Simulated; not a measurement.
Results at the PBE0-D4/def2-TZVP geometry: HOMO–LUMO gap (B3LYP/def2-TZVPP) 4.79 eV; HOMO energy (B3LYP/def2-TZVPP) -7.36 eV; HOMO energy (PBE0/def2-TZVPP) -7.59 eV.

Each molecule was computed in one conformer, which needn't be the lowest.

Which molecule gave them?
A. `[CH3][Ti-]1([OH])([F])[O]C=CC=[O+]1`
B. `FC(F)(F)C1=CC(C(F)(F)F)=[O+][Zn-]([Cl])[O]1`
C. `[F][Zn-]1[O]C(C(F)(F)F)=CC(C(F)(F)F)=[O+]1`
D. `[CH3][Zn-]1[O]C(C(F)(F)F)=CC(C(F)(F)F)=[O+]1`

A. The others give `FC(F)(F)C1=CC(C(F)(F)F)=[O+][Zn-]([Cl])[O]1`: 4.78, -8.39, -8.61; `[F][Zn-]1[O]C(C(F)(F)F)=CC(C(F)(F)F)=[O+]1`: 4.87, -8.52, -8.71; `[CH3][Zn-]1[O]C(C(F)(F)F)=CC(C(F)(F)F)=[O+]1`: 4.87, -8.00, -8.19.

B3LYP here is the variant with VWN-RPA as its local correlation; programs differ in this.

Wall times of runs on species here: PBE0-D4/def2-TZVP vibrational analysis (3 runs), 98 s to 3.3 min each. They ran on one NVIDIA H100 GPU, with 4 to 11 threads of AMD EPYC 7R13 (where recorded). Some shared hosts and GPUs; development build.
